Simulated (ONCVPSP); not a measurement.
# Scattering properties, ONCV potential for Ac

Ac (Z = 89), optimised norm-conserving Vanderbilt (ONCV), made with ONCVPSP 4.0.1 (PBE, scalar-relativistic). Core [Rn], reference 6d1 7s2. Waves: 7s: rc 3.30 bohr, ncon 4, nbas 8, qcut 1.6 1/bohr, 2 projectors, debl 1.1 Ha; p scattering state at 0.38 Ha: rc 3.70 bohr, ncon 3, nbas 7, qcut 2.4 1/bohr, 2 projectors, debl 3.8 Ha; 6d: rc 4.00 bohr, ncon 4, nbas 9, qcut 3.5 1/bohr, 3 projectors, debl 3.1 Ha; f scattering state at 0.15 Ha: rc 3.70 bohr, ncon 4, nbas 8, qcut 3.4 1/bohr, 1 projector. Local part: polynomial inside 3.15 bohr (lpopt 5, dvloc0 2 Ha). Core correction: polynomial model core, fcfact 0.3.

In the p channel the program set the typed energies aside and used 0.050, 3.850 Ha. In the f channel the program set the typed energies aside and used 0.001 Ha.

The phase is arctan(r·R′/R) of the radial function R(r), unwrapped; energies in Ha, scanned from -2 to 5 Ha. A pole is an energy at which the radial function vanishes at the test radius. The pseudo phase is shifted by a multiple of π to meet the all-electron one at the reference energy, and phase errors are pseudo minus all-electron; the curves can meet again beyond the range given. Levels narrower than the energy grid can be missing from the lists of poles.

Problem. For each channel, where are the poles, and over which energies does the pseudopotential scatter like the atom?

Solution.

```csv
channel,radius (bohr),reference energy (Ha),"poles, all-electron","poles, pseudo",unbroken range about the reference energy with phases within 0.05 rad,phase error 1 Ha above the reference energy (rad)
s,3.35,-0.14,"-1.47, 0.93, 4.20","0.93, 1.48, 3.98",-1.3 to 1.3,-0.000
p,3.75,0.05,"-0.70, 1.08, 3.72","0.63, 3.66, 3.96",-0.2 to 0.2,-0.454
d,4.06,-0.08,"0.10, 1.59, 3.95","0.21, 3.53",-0.1 to 0.0,+2.697
f,3.75,0.00,"0.05, 1.28, 3.36","0.06, 2.46",0.0 to 0.1,+0.358
```

Note: no bound ghost flagged; GHOST(+) flagged for s at 37.8 eV, p at 107.1 eV, d at 165.9 eV.

Phases in the f channel:

```
E (Ha)  all-electron  pseudo
 -1.98         1.422   1.422
 -1.62         1.405   1.406
 -1.26         1.382   1.383
 -0.90         1.345   1.347
 -0.54         1.274   1.282
 -0.18         1.007   1.047
  0.18        -1.931  -1.835
  0.54        -3.790  -2.499
  0.90        -4.542  -4.061
  1.26        -4.707  -4.468
  1.62        -4.838  -4.594
  1.98        -5.277  -4.657
  2.34        -7.495  -4.700
  2.70        -7.736  -4.735
  3.06        -7.812  -4.770
  3.42        -7.862  -4.815
  3.78        -7.913  -4.892
  4.14        -7.997  -5.131
  4.50        -8.374  -6.963
  4.86       -10.636  -7.620
```

Cost: the ONCVPSP run behind this took 9.6 s of wall time on one thread (processor not recorded).
